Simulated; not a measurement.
Sb39+, 12 electrons, occupied as [Ne] 3s2 (the NIST ground configuration). Method: Dirac Kohn-Sham, HCTH/407, spin-unpolarised, spherical densities, finite nucleus; Fermi nuclear charge, rms radius 4.6802 fm; computed with a radial shooting solver on a logarithmic mesh with Libxc functionals.

Normalised radial functions P(r) = r R(r) (large component), r in bohr:

r	2s1/2
0.002346	0.6039
0.002603	0.6558
0.002911	0.7153
0.003256	0.7786
0.003613	0.8407
0.004042	0.9106
0.004485	0.9781
0.005016	1.0529
0.00561	1.1290
0.006225	1.1998
0.006963	1.2748
0.007726	1.3416
0.008642	1.4084
0.009666	1.4671
0.01073	1.5115
0.012	1.5449
0.01331	1.5589
0.01489	1.5512
0.01665	1.5149
0.01848	1.4509
0.02067	1.3445
0.02293	1.2068
0.02565	1.0128
0.02869	0.7687
0.03184	0.4964
0.03561	0.1558
0.03983	-0.2290
0.0442	-0.6181
0.04943	-1.0590
0.05485	-1.4738
0.06135	-1.9064
0.06862	-2.3006
0.07614	-2.6101
0.08517	-2.8597
0.0945	-2.9963
0.1057	-3.0280
0.1182	-2.9360
0.1312	-2.7462
0.1467	-2.4470
0.1628	-2.1062
0.1821	-1.7051
0.2037	-1.3055
0.226	-0.9649
0.2528	-0.6535
0.2805	-0.4261
0.3138	-0.2484
0.3509	-0.1322
0.3894	-0.0672
0.4356	-0.0291
0.4833	-0.0120
0.5406	-0.0040
0.6046	-0.0012
0.6709	-0.0003
0.7504	-0.0001
0.8327	0.0000
0.9314	0.0000

2s1/2: eigenvalue -6933.6 eV, 1 radial node at r = 0.0373 bohr, <r> = 0.120 bohr, 90 % of the charge inside 0.185 bohr.

The calculation behind this took 0.08 s of wall time on one thread of Arm Neoverse N1. The host was shared, so the time is rough.
